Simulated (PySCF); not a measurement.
Compound: Cu(NCMe)(CN), C3H3CuN2 (singlet state).
Structure used (PBE0-D3(BJ)/def2-SVP), in Å, numbered top down from 1:
```xyz
9
C3H3CuN2 angstrom
Cu     0.025    0.000   -2.114
N      0.021   -0.003   -0.246
C      0.014   -0.006    0.908
C      0.007   -0.012    2.354
H     -0.915    0.460    2.724
H      0.874    0.547    2.733
H      0.056   -1.046    2.723
C      0.026   -0.004   -3.971
N      0.026   -0.005   -5.136
```

The computed photoelectron lines, unassigned: C 1s: 289.70 (area 1), 293.58 (area 1), 293.77 (area 1) eV; N 1s: 402.99 (area 1), 407.03 (area 1) eV; Cu 2p3/2: 938.50 eV.

Method: delta-SCF UKS SCAN, pcX-2 on the ionised atom (unc-x2c-TZVPall on a metal), pcseg-1 elsewhere, spin-free X2C in PySCF. Geometry: PBE0-D3(BJ)/def2-SVP; no solvent, vibrations or thermal averaging. Metal 2p energies of this one-determinant scheme are less reliable than its 1s energies.

Problem. Order the carbon atoms by C 1s binding energy.

Solution. 289.70 eV: C8 (carbon bonded to Cu and N); 293.58 eV: C3 (carbon bonded to C and N); 293.77 eV: C4 (carbon bonded to C and 3 H). The listed C 1s values span 4.07 eV, from C8 (bonded to N and Cu) to C4 (bonded to C and 3 H).

Problem. Which nitrogen gives which N 1s line?

Solution. 402.99 eV: N9 (nitrogen bonded to C); 407.03 eV: N2 (nitrogen bonded to C and Cu). The listed N 1s values span 4.04 eV, from N9 (bonded to C) to N2 (bonded to C and Cu).

Bonded neighbours of each site: Cu1: N and C; N2: C and Cu; C3: N and C; C4: C and 3 H; C8: N and Cu; N9: C.

Problem. Give the binding energy of C 1s of C4 in hartree and in kJ/mol.

Solution. 293.77 eV = 10.7958 Eh = 28344 kJ/mol.

Spin contamination (⟨S²⟩ against 0.75 for a pure doublet) is marked for N 1s of N2 (atom 2) (0.86) and C 1s of C3 (0.94), which makes these values less certain. The 2p values add to the ΔSCF energy of one spin-free hole a correction within the shell (spin–orbit coupling, ligand field). 2p1/2 minus 2p3/2 (ligand field included): Cu 20.65 eV. Satellites of the metal's 2p lines aren't described.

The run took 44 s wall on an Arm Neoverse V1 with one thread, on a shared host, and the process peaked at 0.62 GiB of memory.
